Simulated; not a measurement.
Spin states of [TaO]+, started linear. Each multiplicity (1, 3, 5) was relaxed separately from this start (or a copy with other small noise):

```xyz
2

Ta     0.0103    -0.0143    -1.0677
O     -0.0103     0.0143     1.0677
```

Charge 1. Energies are electronic, without zero-point terms. Only these multiplicities were tried. The multiplicity alone is fixed; the spatial state is the one that the search reached.

Results with CAM-B3LYP/def2-TZVP with def2 ECPs (unrestricted):

```csv
state,ΔE (kcal/mol),<S²>,point group,bonding,Hessian
broken-symmetry M_S = 0 state,3.9,0.96,C∞v,same bonds,minimum
triplet,0.0,2.01,C∞v,same bonds,minimum
quintet,78.8,6.00,C∞v,same bonds,minimum
```

- broken-symmetry M_S = 0 state: Distances (Å): Ta1–O2 1.659.
- triplet: Bond lengths (Å): Ta1–O2 1.661.
- quintet: Bond lengths (Å): Ta1–O2 1.870.

Spin–orbit coupling is left out, which matters for heavy atoms.
broken-symmetry M_S = 0 state: With <S²> = 0.96, this M_S = 0 solution mixes singlet and triplet and is not a pure singlet.
